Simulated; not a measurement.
**Molecular dynamics of C₂H₉BO₂**

input.yaml

```yaml
crystal:
  periodic: [false, false, false]
  atoms:
    - { symbol: B, position_ang: [-1.089, 0.2541, 0.1907] }
    - { symbol: C, position_ang: [0.5889, -0.5146, 0.3664] }
    - { symbol: C, position_ang: [1.5643, -0.216, -0.7725] }
    - { symbol: O, position_ang: [-1.5417, 0.1092, -1.1071] }
    - { symbol: O, position_ang: [-1.9513, 0.072, 1.263] }
    - { symbol: H, position_ang: [0.0738, 0.794, 0.3445] }
    - { symbol: H, position_ang: [-0.4494, 1.6272, 0.319] }
    - { symbol: H, position_ang: [1.0538, -0.3456, 1.3444] }
    - { symbol: H, position_ang: [0.3521, -1.5818, 0.327] }
    - { symbol: H, position_ang: [1.0686, -0.3845, -1.7242] }
    - { symbol: H, position_ang: [1.9071, 0.8182, -0.7512] }
    - { symbol: H, position_ang: [2.4415, -0.8597, -0.7194] }
    - { symbol: H, position_ang: [-2.4744, 0.284, -1.1967] }
    - { symbol: H, position_ang: [-1.5444, -0.0564, 2.116] }
magnetization:
  spin_polarized: true
basis:
  gaussian: { orbitals: STO-3G }
hamiltonian:
  xc: pbe
md:
  timestep: 0.5
  n_steps: 150
  ensemble: nve
  temperature: 600.0
  initial_velocities: maxwell_boltzmann
  seed: 630727
```

Launched with:

```bash
$ dft run input.yaml --threads 1 --pin off --max-ram 2048MiB --backend cpu --events-out ev --progress --plain --runs-dir out
```

It starts from a rough guess of a transition structure, not a stationary point.

Output, in part (one step line in 6, the closing report, with atoms numbered from 0):

```
md step     0: t =     0.00 fs  T =   600.0 K  F+E_penalty+E_count = -6889.00823694 eV  E_kin = 0.930672 eV  conserved = -6888.07756495 eV  (24 SCF iters)
md step     6: t =     3.00 fs  T =   589.0 K  F+E_penalty+E_count = -6888.98942129 eV  E_kin = 0.913555 eV  conserved = -6888.07586676 eV  (26 SCF iters)
md step    12: t =     6.00 fs  T =  1069.1 K  F+E_penalty+E_count = -6889.73274277 eV  E_kin = 1.658292 eV  conserved = -6888.07445058 eV  (26 SCF iters)
md step    18: t =     9.00 fs  T =  2173.9 K  F+E_penalty+E_count = -6891.45078911 eV  E_kin = 3.371953 eV  conserved = -6888.07883588 eV  (26 SCF iters)
md step    24: t =    12.00 fs  T =  2643.5 K  F+E_penalty+E_count = -6892.17640772 eV  E_kin = 4.100389 eV  conserved = -6888.07601876 eV  (27 SCF iters)
md step    30: t =    15.00 fs  T =  2738.7 K  F+E_penalty+E_count = -6892.32631134 eV  E_kin = 4.248002 eV  conserved = -6888.07830919 eV  (28 SCF iters)
md step    36: t =    18.00 fs  T =  2535.1 K  F+E_penalty+E_count = -6892.00415134 eV  E_kin = 3.932244 eV  conserved = -6888.07190753 eV  (27 SCF iters)
md step    42: t =    21.00 fs  T =  2875.1 K  F+E_penalty+E_count = -6892.54187297 eV  E_kin = 4.459573 eV  conserved = -6888.08229955 eV  (26 SCF iters)
md step    48: t =    24.00 fs  T =  2666.7 K  F+E_penalty+E_count = -6892.21366176 eV  E_kin = 4.136340 eV  conserved = -6888.07732170 eV  (28 SCF iters)
md step    54: t =    27.00 fs  T =  2306.0 K  F+E_penalty+E_count = -6891.64874155 eV  E_kin = 3.576826 eV  conserved = -6888.07191552 eV  (28 SCF iters)
md step    60: t =    30.00 fs  T =  2597.7 K  F+E_penalty+E_count = -6892.11275595 eV  E_kin = 4.029373 eV  conserved = -6888.08338258 eV  (26 SCF iters)
md step    66: t =    33.00 fs  T =  2337.9 K  F+E_penalty+E_count = -6891.69768706 eV  E_kin = 3.626358 eV  conserved = -6888.07132920 eV  (29 SCF iters)
md step    72: t =    36.00 fs  T =  2463.4 K  F+E_penalty+E_count = -6891.89934553 eV  E_kin = 3.820958 eV  conserved = -6888.07838765 eV  (29 SCF iters)
md step    78: t =    39.00 fs  T =  2408.2 K  F+E_penalty+E_count = -6891.81437532 eV  E_kin = 3.735346 eV  conserved = -6888.07902910 eV  (28 SCF iters)
md step    84: t =    42.00 fs  T =  2391.7 K  F+E_penalty+E_count = -6891.78400930 eV  E_kin = 3.709738 eV  conserved = -6888.07427145 eV  (29 SCF iters)
md step    90: t =    45.00 fs  T =  2769.6 K  F+E_penalty+E_count = -6892.38159909 eV  E_kin = 4.295941 eV  conserved = -6888.08565787 eV  (28 SCF iters)
md step    96: t =    48.00 fs  T =  2443.1 K  F+E_penalty+E_count = -6891.86417730 eV  E_kin = 3.789543 eV  conserved = -6888.07463397 eV  (27 SCF iters)
md step   102: t =    51.00 fs  T =  2641.3 K  F+E_penalty+E_count = -6892.17307347 eV  E_kin = 4.097045 eV  conserved = -6888.07602838 eV  (29 SCF iters)
md step   108: t =    54.00 fs  T =  2794.6 K  F+E_penalty+E_count = -6892.41253818 eV  E_kin = 4.334721 eV  conserved = -6888.07781762 eV  (28 SCF iters)
md step   114: t =    57.00 fs  T =  2603.3 K  F+E_penalty+E_count = -6892.11120929 eV  E_kin = 4.038009 eV  conserved = -6888.07320038 eV  (26 SCF iters)
md step   120: t =    60.00 fs  T =  2485.1 K  F+E_penalty+E_count = -6891.92881697 eV  E_kin = 3.854672 eV  conserved = -6888.07414542 eV  (28 SCF iters)
md step   126: t =    63.00 fs  T =  2421.6 K  F+E_penalty+E_count = -6891.83252765 eV  E_kin = 3.756119 eV  conserved = -6888.07640886 eV  (27 SCF iters)
md step   132: t =    66.00 fs  T =  2484.9 K  F+E_penalty+E_count = -6891.93326044 eV  E_kin = 3.854338 eV  conserved = -6888.07892254 eV  (28 SCF iters)
md step   138: t =    69.00 fs  T =  2395.3 K  F+E_penalty+E_count = -6891.79012267 eV  E_kin = 3.715461 eV  conserved = -6888.07466183 eV  (29 SCF iters)
md step   144: t =    72.00 fs  T =  2637.2 K  F+E_penalty+E_count = -6892.17246896 eV  E_kin = 4.090634 eV  conserved = -6888.08183488 eV  (27 SCF iters)
md step   150: t =    75.00 fs  T =  2520.4 K  F+E_penalty+E_count = -6891.98696864 eV  E_kin = 3.909378 eV  conserved = -6888.07759086 eV  (26 SCF iters)
Total energy: -6891.98700263 eV, -253.2758507901 hartree
Atom 0 at    -1.080643    -0.219391     0.193266 Å, force     3.099927    -1.956248    -0.822734 eV/Å
Atom 1 at     0.358842    -0.945284     0.254760 Å, force    -1.682914    -1.260746    -1.445188 eV/Å
Atom 2 at     1.344553    -0.385508    -0.832392 Å, force    -0.869305     1.820227    -0.510641 eV/Å
Atom 3 at    -1.356394    -0.152884    -1.158957 Å, force     0.734060     0.351789     0.473045 eV/Å
Atom 4 at    -1.977101    -0.139347     1.219960 Å, force    -2.050064     0.792797    -1.643202 eV/Å
Atom 5 at     1.765884    11.681620     2.153315 Å, force     0.000515    -0.004031    -0.002648 eV/Å
Atom 6 at     1.692862    12.296133     2.548716 Å, force    -0.000511     0.004027     0.002641 eV/Å
Atom 7 at     0.626699    -1.044578     1.271839 Å, force     2.044356     0.521091     2.006114 eV/Å
Atom 8 at     0.076162    -2.054808     0.053649 Å, force     0.554746     1.508849    -0.421409 eV/Å
Atom 9 at     0.920281    -0.444097    -1.899128 Å, force    -0.017447     0.137106     1.607440 eV/Å
Atom 10 at     1.613999     0.716280    -0.640121 Å, force    -0.546750    -1.367377    -0.167759 eV/Å
Atom 11 at     2.280356    -0.895997    -0.912386 Å, force     1.479813    -1.062616     0.340768 eV/Å
Atom 12 at    -2.322452    -0.084075    -1.067109 Å, force    -3.840005     0.744992    -1.119705 eV/Å
Atom 13 at    -1.486659    -0.131257     2.073239 Å, force     1.093579    -0.229862     1.703278 eV/Å
Dipole moment:    -0.207286     0.064745     0.280177 e Å
```

The run went to its last step. The conserved energy stayed within 0.66 meV per atom of its start (net change -0.0019 meV per atom), so the integration is sound. The system heated up, since it started high on the potential surface and ran downhill. A run of 0.075 ps of so small a system gives no equilibrium averages. The orbitals stay closed-shell, which can raise the energy where a bond breaks towards radicals; this wasn't checked here. Limits of this set-up: minimal basis.

The step under study would form B1–H7, C2–H6 and break B1–C2, H6–H7. These pairs go: B1–H7 1.52 → 13.03 Å, C2–H6 1.41 → 12.85 Å, B1–C2 1.85 → 1.61 Å, H6–H7 0.98 → 0.73 Å. In the last frame they stand as before the step (other bonds may differ from the relaxed reactants and products). Also parted: B1–H6 1.29 → 12.39 Å. It ends as C2H7BO2 + H2. Pairs count as bonded within 1.25 times the sum of covalent radii (0.12 Å more for H–H).

Last frame:

```xyz
14
Properties=species:S:1:pos:R:3
B -1.081 -0.219 0.193
C 0.359 -0.945 0.255
C 1.345 -0.386 -0.832
O -1.356 -0.153 -1.159
O -1.977 -0.139 1.220
H 1.766 11.682 2.153
H 1.693 12.296 2.549
H 0.627 -1.045 1.272
H 0.076 -2.055 0.054
H 0.920 -0.444 -1.899
H 1.614 0.716 -0.640
H 2.280 -0.896 -0.912
H -2.322 -0.084 -1.067
H -1.487 -0.131 2.073
```

The run took 8.1 min on 1 thread of Arm Neoverse V1, with other jobs on the host, peak memory 0.12 GiB.
